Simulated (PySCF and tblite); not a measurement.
Values are calculated unless marked as measured or tabulated.
System: C₇H₆O₂, numbered as in [O:1]=[CH:2][C:3](=[O:4])[C:5]1=[CH:6][CH:7]=[CH:8][CH2:9]1.

For the rotation about the C3–C5 bond (torsion C2–C3–C5–C6 from 180° to 357°, rising): electronic barrier 14.53 kcal/mol, zero-point change -0.58 kcal/mol, thermal and entropy terms at 400 K a further 0.51 kcal/mol (symmetry numbers apart). The minimum is Cs, the saddle C1. Level: PBE0/pcSseg-1 + D3(BJ) on GFN2-xTB stationary points, with GFN2-xTB thermal terms. Rates follow Eyring's equation with the number of equivalent paths and no tunnelling. Programs: tblite and PySCF.

**Question.** How many equivalent paths lead out of the minimum?

**Answer.** 2: the symmetry number of the minimum is 1, that of the saddle displaced along its mode 1, and the displaced saddle is chiral while the minimum is not, which doubles the count.

**Question.** Work out the rate at 400 K.

**Answer.** ΔG‡ = 14.46 kcal/mol; k_B T/h = 8.3×10¹² s⁻¹; exp(−ΔG‡/RT) = 1.3×10⁻⁸; times 2 gives k = 2.1×10⁵ s⁻¹. Wigner's tunnelling factor for the 77i cm⁻¹ mode would be 1.00.

The run behind this (15 atoms in its input) took 2.2 min on one thread of Arm Neoverse N1, with a peak memory of 0.83 GiB. The host was shared, so the time is rough.
